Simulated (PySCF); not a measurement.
# Vertical ionisation of several complexes

Computed with PySCF 2.14.0, PBE0, def2-SVP on the ligands and scalar-relativistic core potentials on the metal (def2; Stuttgart 1997 for actinides; CRENBL for Ra), no spin-orbit coupling, vacuum. One electron is taken off at the relaxed geometry; the lower of the one or two spin states computed is given. Charges are Mulliken's.

| compound | state | point group | M–first ligand (Å) | ionisation energy (eV) | −ε(HOMO) (eV) | state after | change of charge on M (e) | spin on M after (e) |
| --- | --- | --- | --- | --- | --- | --- | --- | --- |
| YbF2 | singlet | C2v | 2.008 | 8.23 | 4.81 | doublet | 0.74 | 0.95 |
| ThH4 | singlet | Td | 2.062 | 9.69 | 7.67 | doublet | 0.46 | 0.16 |
| Y(NH2)3 | singlet | nearly D3h | 2.152 | 7.84 | 6.07 | doublet | 0.27 | -0.16 |
| TlO(OH) | singlet | Cs | 1.893 | 9.29 | 7.38 | doublet | 0.47 | -0.01 |
| LrSF | singlet | Cs | 2.304 | 8.32 | 6.26 | doublet | 0.62 | 0.02 |

(1) What follows for compound Bi(CH3)2Br3, state singlet, point group D3h, M–first ligand (Å) 2.246?

One start shape was tried for each compound. Distances are means of the shortest metal–ligand contacts. Open shells may have lower solutions than those found. Not shown here to be minima: Bi(CH3)2Br3.

Answers

(1) ionisation energy (eV): 9.46, −ε(HOMO) (eV): 7.83, state after: doublet, change of charge on M (e): -0.06, spin on M after (e): -0.13.

Timing: 18 timed runs behind this (inputs of 3 to 12 atoms) took 0.9 s to 2.7 min of wall time each (median 12 s), on 2 to 4 threads of various Arm Neoverse and Intel Xeon processors. The hosts were shared with other jobs.
